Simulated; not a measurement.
Reactions of C$_{2}$H$_{5}$GeN (`[GeH3][CH]1C=N1`).

Calculated with an electronic-structure code (gas phase, PBE0-D4/def2-TZVP geometries, no zero-point term in ΔE). CBS: MP2 limit from def2 TZ/QZ plus the TZ coupled-cluster correction, frozen cores. This one scheme is used for every species. Functionals use def2-TZVPP. B3LYP here is the variant with VWN-RPA as its local correlation; programs differ in this. For Ge outer-core shells are correlated without core-valence functions, which leaves a few kJ/mol of doubt a bond. Scalar relativity is left out up to krypton. One conformer a species, not always the lowest.

| reaction | CCSD(T)/CBS(def2) (kcal/mol) |
| --- | --- |
| `[GeH3][CH]1C=N1` + `[SiH3]S` → `[SiH3][S][GeH3]` + `C1=NC1` | -17.0 |
| `[GeH3][CH]1C=N1` + `O[SiH](Cl)Cl` → `Cl[SiH](Cl)[O][GeH3]` + `C1=NC1` | ? |
| `[GeH3][CH]1C=N1` + `N[SiH2]S` → `N[SiH2][S][GeH3]` + `C1=NC1` | -17.3 |
| `[GeH3][CH]1C=N1` + `N=C=C[SiH3]` → `N=C=C[SiH2][GeH3]` + `C1=NC1` | -8.9 |
| `[GeH3][CH]1C=N1` + H₂ → `C1=NC1` + GeH₄ | ? |
| `[GeH3][CH]1C=N1` + `[SiH3]N[SiH3]` → `[SiH3][N]([SiH3])[GeH3]` + `C1=NC1` | -8.3 |

Problem. Fill in the missing values. (An estimate is asked.)

Solution. Computed: `[GeH3][CH]1C=N1` + `O[SiH](Cl)Cl` → `Cl[SiH](Cl)[O][GeH3]` + `C1=NC1`: -14.8 kcal/mol; `[GeH3][CH]1C=N1` + H₂ → `C1=NC1` + GeH₄: -9.3 kcal/mol.

Largest T1 diagnostic: 0.015, for `N=C=C[SiH3]`.

Wall times of runs on species here (2 to 13 atoms): PBE0-D4/def2-TZVPP single point (14 runs), 0.05 to 11 s each; PBE0-D4/def2-TZVP vibrational analysis (12 runs), 0.15 s to 6.4 min each. They ran on 2 to 4 threads of various AMD EPYC and Arm Neoverse processors (where recorded). Some hosts were shared, so the times are rough. The program was a development build.
